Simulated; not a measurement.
Coupled-cluster diagnostics for CdMe(CN) (C₂H₃CdN).

Geometry of the singlet (PBE-D4/def2-SVP):

```xyz
7

Cd   -0.5402    0.2168   -0.1467
C     1.3491   -0.5431    0.3649
H     1.7227   -0.0535    1.2852
H     2.0684   -0.3564   -0.4562
H     1.2846   -1.6344    0.5418
C    -2.4135    0.9711   -0.6529
N    -3.4712    1.3995   -0.9361
```

In the def2 sets Cd takes a core potential; there is no spin–orbit coupling. Correlated methods freeze 3 core orbitals; core or outer-core shells of Cd are correlated, in sets that lack core-valence functions.

Task: Estimate the CCSD(T) correlation energy, the shares of MP2 and (T), T1 and the reference's ⟨S²⟩ for: charge 0, singlet, own geometry in def2-TZVPP; and the rough time on 4 threads of Arm Neoverse V2 on a shared host.

Result: 
```csv
state,basis,correlation (eV),MP2 share (%),(T) share (%),T1,⟨S²⟩ (pure),wall time
"charge 0, singlet, own geometry",def2-TZVPP,-34.422,98.0,3.8,0.013,0.00 (0.00),86 s
```
Customary marks for T1 are 0.02 (closed shells), 0.045 (open shells) and about 0.05 (3d metals). T1 stays under 0.02 throughout.
